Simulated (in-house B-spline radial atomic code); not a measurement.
A calculation on the mendelevium ion Md⁵¹⁺ (with a hole in an inner shell): its settings, and results tabulated from the run. Computed with a B-spline radial code for spherical atoms: Dirac-Hartree-Fock, average of the jj configuration, Fermi nucleus of rms radius 5.89206 fm.

In the input, a minus or plus after the letter marks the j = l - 1/2 or j = l + 1/2 subshell.

Command:
```bash
python run_scf.py task.json out
```
Settings (nuclear radius in fm, mass in u):
```
Z                101
configuration    1s2 2s2 2p-2 2p+3 3s2 3p6 3d10 4s2 4p6 4d10 4f5
hamiltonian      dirac
method           hf
spin_polarised   False
nucleus          fermi
rms_radius       5.89206
atomic_mass      258.09843
speed_of_light   137.035999084
```

Output (hartree, bohr):
```
 radial grid: 56 intervals, B-splines of order 8, outer radius 2.0116 bohr

 iter        energy (Eh)    residual
    1      -33092.380232    1.10e+01
    2      -33253.557256    1.57e+00
    3      -33259.721447    6.13e-01
    4      -33260.705231    2.40e-01
    5      -33260.881693    5.46e-02
    6      -33260.889663    7.34e-04
    7      -33260.889664    2.18e-05
    8      -33260.889665    2.07e-07

 total energy                    -33260.88966
 kinetic                           43757.9333
 electron-nucleus                 -83902.2185
 electron-electron                  6883.3956

 first-order corrections (not in the total)
   Gaunt                            54.6494
   retardation                      -5.4324
   frequency dependence             -1.2517
   self-energy                      51.1444
   Uehling                         -15.0177
   Wichmann-Kroll                    0.8798
   recoil                            0.0411

 orbital      occ     eigenvalue          <r>       <r^2>       <1/r>       <r^4>       r_max    small
 1s1/2      2.000     -5496.8175    0.0118068 0.000198718     146.394 1.17035e-07    0.006779  1.59e-01
 2s1/2      2.000     -1151.4230    0.0484946  0.00286239     38.0021 1.48985e-05     0.04173  3.84e-02
 2p1/2      2.000     -1119.3446    0.0386748  0.00192353     38.0272 8.22495e-06     0.02888  3.87e-02
 2p3/2      3.000      -891.0363    0.0502825  0.00308885     25.4406 1.89504e-05     0.03902  3.12e-02
 3s1/2      2.000      -368.2862     0.125831   0.0182871     13.7992    0.000509      0.1179  1.36e-02
 3p1/2      2.000      -353.0819     0.117323      0.0162     13.7233 0.000420435      0.1083  1.36e-02
 3p3/2      4.000      -297.2927     0.136956   0.0218584     10.4397 0.000746197      0.1278  1.16e-02
 3d3/2      4.000      -274.1551     0.117201   0.0160849     10.2863 0.000450749     0.09713  1.14e-02
 3d5/2      6.000      -263.2346     0.122971   0.0175798     9.67305 0.000528385      0.1022  1.08e-02
 4s1/2      2.000      -157.1757     0.261731   0.0773592     6.18489  0.00841307      0.2554  5.57e-03
 4p1/2      2.000      -149.9475     0.257046   0.0752235     6.09992  0.00811446      0.2497  5.49e-03
 4p3/2      4.000      -132.7617     0.288271   0.0942615     5.00035    0.012583      0.2823  4.82e-03
 4d3/2      4.000      -121.4869     0.276901   0.0879401       4.851   0.0114118      0.2661  4.60e-03
 4d5/2      6.000      -118.1886      0.28573   0.0934193     4.63612   0.0128078      0.2751  4.42e-03
 4f5/2      2.143      -104.7455     0.258805   0.0760917     4.46378  0.00915805      0.2219  4.13e-03
 4f7/2      2.857      -103.7583     0.262709   0.0782568     4.38419  0.00963433      0.2255  4.06e-03
```

Time taken, with all properties: 1.1 s on 1 thread of Arm Neoverse N1, with other jobs on the host.

For the Dirac Hamiltonian the kinetic term is c α·p + (β - 1)c².
